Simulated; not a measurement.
Two structures of CH7FGaN, singlet, reached by relaxing down either side of one saddle point (PBE0-D4/def2-TZVP). Energies are electronic, without zero-point energy. Basis: def2-TZVPP and def2-QZVPP; cores frozen in the correlated methods. Filled d shells of the heavier atoms are correlated. The def2 sets are not built for correlating such inner shells, so the correlated values are less sure here. Extrapolation: Hartree–Fock as exp(−7.88 √X), correlation as X^−2.97. First:

| atom | x (Å) | y (Å) | z (Å) |
| --- | --- | --- | --- |
| Ga1 | -0.2188 | 0.2149 | 0.3245 |
| H2 | 0.7958 | 0.7179 | 1.4383 |
| C3 | 0.0100 | 0.5140 | -1.5907 |
| N4 | -1.6615 | -0.6312 | 1.0178 |
| H5 | 2.1889 | -0.0678 | 1.2554 |
| F6 | 2.8750 | -0.6419 | 0.9843 |
| H7 | 0.9584 | 0.0834 | -1.9188 |
| H8 | 0.0420 | 1.5840 | -1.8072 |
| H9 | -0.7992 | 0.0655 | -2.1680 |
| H10 | -1.7853 | -0.8153 | 1.9985 |
| H11 | -2.4053 | -1.0235 | 0.4660 |

Second:

```
11
angstrom
Ga -0.0857 -0.5917 -0.0110
H 1.6436 1.5477 1.5494
C 0.0967 0.4285 -1.6538
N -1.4981 -0.8235 1.0861
H 1.9423 0.8626 1.5121
F 1.3124 -1.5111 0.5634
H 0.9315 1.1249 -1.5600
H -0.8102 0.9889 -1.8820
H 0.3135 -0.2455 -2.4844
H -1.4482 -1.3869 1.9173
H -2.3977 -0.3939 0.9629
```

Task: Which bonds change from the first to the second?

Result: CH₆GaN ([CH3][GaH][NH2]) + HF → CH₅FGaN ([CH3][Ga]([NH2])[F]) + H₂; bonds formed: Ga1–F6, H2–H5; bonds broken: Ga1–H2, H5–F6.

Task: Give the saddle point's structure and its height above each. (Judge from chemistry; the value comes from the calculation.)

Result: The calculation gives: 54.8 kJ/mol above the first and 123.0 kJ/mol above the second (CCSD(T) at an estimated basis limit (MP2 extrapolated from triple and quadruple zeta, plus CCSD(T) − MP2 in triple zeta)).
```
11
angstrom
Ga 0.0064 0.0107 0.2294
H 1.0097 0.9759 1.3434
C 0.1509 0.5335 -1.6384
N -1.4320 -0.5762 1.1730
H 1.5445 0.1050 1.2676
F 1.6929 -0.9786 0.8382
H 1.2008 0.5744 -1.9304
H -0.2938 1.5181 -1.7959
H -0.3647 -0.1820 -2.2816
H -1.3111 -0.9630 2.0950
H -2.2035 -1.0176 0.6997
```

T1 diagnostic: at most 0.013.

Labels in which every atom is bracketed show which atoms are joined, not bond orders.

For scale, one of the runs: CCSD(T)/def2-TZVPP, 239 basis functions, launched by `dft run in.yaml --threads 8 --pin off --events-out ev --progress --plain --max-ram 19148MiB`. Hardware: 8 CPU threads of an Intel Xeon 6975P-C, shared host. Wall time 21 s; peak host memory 5.3 GiB.
